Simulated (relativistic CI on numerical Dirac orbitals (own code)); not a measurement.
Radial Dirac CI calculation of Db IV.

Command:

```sh
python run_levels.py task.json out
```

Input:

```
atom Db  Z=105  charge=3  electrons=102
nucleus A=268  rms_radius_fm=5.9599
hamiltonian dirac-coulomb  breit=on  qed=on  c_scale=1
orbitals kli  potential=per-configuration
slater_scale 1
correlation none
mixing on
grid step=0.0125 r_max=121.35
scf mixing=0.4 start=green max_iterations=150 tolerance=2e-08 node_fill=0.05
configurations
  [Rn] 5f14 6d2
  [Rn] 5f14 7s2
  [Rn] 5f14 6d 7p
end
```

Output:

```
SCF 1: [Rn] 5f14 6d2
 iter      energy (Ha)   residual   last orbital (Ha)
    1    -39609.603996   3.70e+00     -2.90204
    2    -39689.050684   1.41e+00     -1.53873
    3    -39695.429290   4.73e-01     -1.21410
    4    -39696.267426   2.57e-01     -1.20618
    5    -39696.454721   6.07e-02     -1.15993
    6    -39696.450138   2.55e-02     -1.14371
    7    -39696.457185   4.82e-03     -1.14825
    8    -39696.458767   1.70e-03     -1.14999
    9    -39696.458472   2.60e-04     -1.14955
   10    -39696.458418   3.01e-06     -1.14948
   11    -39696.458417   1.01e-06     -1.14948
   12    -39696.458417   4.38e-08     -1.14948
   13    -39696.458417   2.34e-09     -1.14948
SCF 2: [Rn] 5f14 7s2
 iter      energy (Ha)   residual   last orbital (Ha)
    1    -39612.359802   3.66e+00     -2.13259
    2    -39689.004655   1.41e+00     -1.43710
    3    -39695.475298   4.67e-01     -1.24281
    4    -39696.296158   2.43e-01     -1.22858
    5    -39696.457024   5.62e-02     -1.20413
    6    -39696.450710   2.30e-02     -1.19569
    7    -39696.456688   6.04e-03     -1.19777
    8    -39696.458794   1.63e-03     -1.19879
    9    -39696.458454   1.61e-04     -1.19854
   10    -39696.458413   1.31e-05     -1.19851
   11    -39696.458416   8.94e-08     -1.19851
   12    -39696.458416   1.21e-07     -1.19851
   13    -39696.458416   1.14e-09     -1.19851
SCF 3: [Rn] 5f14 6d 7p
 iter      energy (Ha)   residual   last orbital (Ha)
    1    -39611.084079   3.68e+00     -1.36142
    2    -39688.734171   1.41e+00     -0.96094
    3    -39695.174320   4.70e-01     -0.85316
    4    -39695.995203   2.43e-01     -0.84268
    5    -39696.161373   5.33e-02     -0.82899
    6    -39696.156743   2.38e-02     -0.82364
    7    -39696.162000   8.30e-03     -0.82453
    8    -39696.164493   1.33e-03     -0.82505
    9    -39696.164260   1.55e-04     -0.82493
   10    -39696.164223   2.19e-05     -0.82491
   11    -39696.164228   1.80e-06     -0.82491
   12    -39696.164228   1.06e-07     -0.82491
   13    -39696.164228   2.41e-09     -0.82491
orbital energies (Ha): 5d5/2 -7.5035  5f5/2 -2.0984  5f7/2 -1.9777  6s -4.2310  6p1/2 -3.1797  6p3/2 -2.3327  6d3/2 -1.2102  6d5/2 -1.1495
configuration averages (Ha): Dirac-Coulomb, Breit, QED
  6d2                         -39696.458417   61.732900   44.441759
  7s2                         -39696.458416   61.734990   44.445531
  6d 7p                       -39696.164228   61.733824   44.442232
levels: no., configuration, term, J, E (cm-1), weight
   1 6d2                    3F   2                0.0  0.89
   2 6d2                    3F   3             7478.5  1.00
   3 7s2                    1S   0             9123.1  0.55
   4 6d2                    3F   4            13529.5  0.86
   5 6d2                    1D   2            15463.3  0.48
   6 6d2                    3P   0            15627.1  0.69
   7 6d2                    3P   1            17406.0  1.00
   8 6d2                    1G   4            24186.8  0.86
   9 6d2                    3P   2            25701.3  0.56
  10 6d2                    1S   0            51009.2  0.81
  11 6d 7p                  3F*  2            52708.5  0.73
  12 6d 7p                  3D*  1            61877.7  0.68
  13 6d 7p                  3D*  2            67725.4  0.37
  14 6d 7p                  3F*  3            68557.4  0.70
lowest total energy -39590.355501 Ha
end: converged
```

Against the reference input this run has: end of the grid at 121.35 bohr. The reference run ends at -39590.355501 Ha with Breit and QED terms. The change (end of the grid at 121.35 bohr) leaves the energy and the levels as they were.

With so few configurations and no correlation, terms lie too far apart (by 10 to 50 % or more near neutrality), their order can be wrong, and levels of other configurations are missing.
